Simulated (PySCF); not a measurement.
Compound: Cu(IMe)H, C₅H₉CuN₂ (singlet state).
Geometry (PBE0-D3(BJ)/def2-SVP, Å), atoms numbered from 1 in this order:
```
atom  x, y, z in Å
Cu1    0.1561   -0.1383   -2.4331
C2     0.0318   -0.0304   -0.5099
N3     0.6662    0.8345    0.3195
C4     1.5782    1.8544   -0.1436
C5     0.3293    0.6146    1.6376
C6    -0.5484   -0.4234    1.6407
N7    -0.7112   -0.7982    0.3244
C8    -1.5626   -1.8730   -0.1307
H9     1.1968    2.8575    0.0973
H10    2.5708    1.7232    0.3115
H11    1.6647    1.7540   -1.2333
H12    0.7329    1.2049    2.4559
H13   -1.0588   -0.9184    2.4626
H14   -1.4722   -1.9298   -1.2232
H15   -1.2477   -2.8310    0.3083
H16   -2.6118   -1.6781    0.1354
H17    0.2573   -0.2233   -3.9590
```

A calculation gives these core lines: C 1s: 291.26 (area 1), 291.48 (area 2), 292.22 (area 2) eV; N 1s: 406.53 eV; Cu 2p3/2: 936.57 eV.

The calculation used delta-SCF UKS SCAN, pcX-2 on the ionised atom (unc-x2c-TZVPall on a metal), pcseg-1 elsewhere, spin-free X2C in PySCF 2.14.0. Geometry: PBE0-D3(BJ)/def2-SVP; no solvent, vibrations or thermal averaging. Metal 2p energies of this one-determinant scheme are less reliable than its 1s energies.

(1) Order the carbon atoms by C 1s binding energy.

## Answers

(1) 291.26 eV: C2 (carbon bonded to Cu and 2 N); 291.48 eV: C5/C6 (carbon bonded to C, N and H); 292.22 eV: C4/C8 (carbon bonded to N and 3 H). The listed C 1s values span 0.96 eV, from C2 (bonded to 2 N and Cu) to C4/C8 (bonded to N and 3 H).

Bonded neighbours of each site: Cu1: C and H; C2: 2 N and Cu; N3/N7: 3 C; C4/C8: N and 3 H; C5/C6: N, C and H.

**Question.** Which photon energy gives electrons from C 1s of C4/C8 a kinetic energy of 150 eV, and what is their de Broglie wavelength?

**Answer.** hν = 292.22 + 150 = 442.22 eV, recoil neglected; λ = 12.264 Å/√(E/eV) = 1.00 Å.

Atoms equivalent by their bonding share one computed value, that of the first of them. The 2p values add to the ΔSCF energy of one spin-free hole a correction within the shell (spin–orbit coupling, ligand field). 2p1/2 minus 2p3/2 (ligand field included): Cu 20.66 eV. Satellites of the metal's 2p lines aren't described.

On an Arm Neoverse V1 with one thread, on a shared host, this took 1.9 min and 0.85 GiB of memory at its peak.
